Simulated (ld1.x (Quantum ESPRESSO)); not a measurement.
**mendelevium: PAW pseudisation with revPBE, scalar-relativistic reference atom.**

| Item | Value |
| --- | --- |
| Element | Md (Z = 101) |
| Generator | ld1.x (Quantum ESPRESSO) 7.5 |
| Type | PAW |
| Functional | revPBE |
| Relativity | scalar-relativistic |
| Frozen core | [Xe] 4f14 5d10 5f12 |
| Valence charge | 11 |
| Reference configuration | 6s2 6p6 6d1 7s1.5 7p0.5 |
| Partial waves | 6s (bound): rcut 2.05, rcutus 2.20 bohr; 7s (bound): rcut 2.05, rcutus 2.20 bohr; 6p (bound): rcut 2.05, rcutus 2.50 bohr; 7p (bound): rcut 2.05, rcutus 2.50 bohr; 6d (bound): rcut 2.20, rcutus 2.60 bohr; 6d channel at 1 Ry: rcut 2.20, rcutus 2.60 bohr |
| Local potential | all-electron potential smoothed inside 1.70 bohr (lloc = -2) |
| Core correction | Bessel-smoothed model core inside 1.80 bohr |
| Augmentation charge | BESSEL, radius 1.85 bohr |

Poles of the logarithmic derivatives, all-electron (AE) and pseudo (PS). s: poles at -4.9, 2.2 (AE) and -4.9, 2.0 (PS) Ry. p: poles at -2.0, 4.3 (AE) and -2.0, 4.8 (PS) Ry. d: poles at 0.9 (AE) and 0.9 (PS) Ry. Test radius 2.83 bohr.

- Cutoffs needed: 18 Ry and 25 Ry (the cutoffs (Ry, on a coarse ladder) from which the occupation-weighted sum of valence levels, in a spherical-Bessel basis at the reference potential, stays within 10 and 1 mRy of its value at 400 Ry)
- Ghost test: no extra level below or beside the all-electron valence levels (s, p, d, f tested) (spherical-Bessel basis up to 400 Ry, 20 bohr box)
- Largest excitation error: -303 meV (all-electron minus pseudo) for 6s2 6p5 6d1 7s2 7p0, out of 7 test configurations
- Lowest eigenvalue of the overlap operator: 0.01 (p channel)

Timing: the run behind this took 3.1 s (wall time) on one thread (processor not recorded).
